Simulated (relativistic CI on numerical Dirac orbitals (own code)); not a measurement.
Sensitivity of the levels of Cf⁶²⁺ to α and to the nuclear radius

These numbers are calculated, not measured: Dirac-Coulomb-Breit CI, separate exchange-only KLI orbitals for each configuration, derivatives by finite differences, unscaled Slater integrals, QED left out (own radial code, finite nucleus).

CI space (outside the closed core [Ar] 3d10): 4s2.4p6, 4s2.4p5.4d, 4s2.4p5.4f, 4s.4p6.4d, 4s.4p6.4f, 4p6.4d2, 4p5.4d3, 4p5.4d2.4f. Double excitations out of closed p, d and f shells are left out; levels of such configurations are missing from the list, as are those of other unlisted configurations, and high levels can miss mixing partners.

With x = (α/α₀)² − 1 an excitation energy changes as ω = ω₀ + qx; K = 2q/ω₀ is the relative enhancement. Terms are leading LS components, so labels can repeat. The field-shift factor is F = δν/δ⟨r²⟩ for the transition from the lowest level.

Lowest level 4s2.4p6 1S_0.

```tsv
Level	ω₀ (cm⁻¹)	q (cm⁻¹)	K	F (GHz/fm²)
4s2.4p5.4d 3P°_0	1914300	153700	0.161	94.2
4s2.4p5.4d 3P°_1	1986274	168400	0.17	97.2
4s2.4p5.4d 3F°_3	2005735	154700	0.154	89.6
4s2.4p5.4d 3D°_2	2024477	156100	0.154	94.7
4s2.4p5.4d 3F°_4	2642429	864600	0.654	161
4s2.4p5.4d 1D°_2	2673761	866000	0.648	170
4s2.4p5.4d 3D°_3	2737949	865500	0.632	173
4s2.4p5.4d 1P°_1	2952264	891500	0.604	151
4s2.4p5.4f 3D_1	4967704	915700	0.369	126
4s2.4p5.4f 3D_2	5039425	915300	0.363	217
4s2.4p5.4f 3G_4	5039701	882300	0.35	316
4s2.4p5.4f 3F_3	5080716	886700	0.349	311
4s2.4p5.4f 3G_5	5219596	1.078e+06	0.413	342
```

At this charge energies of transitions that change n are usually good to better than 1 %, and those within a shell (Δn = 0) to a few per cent.
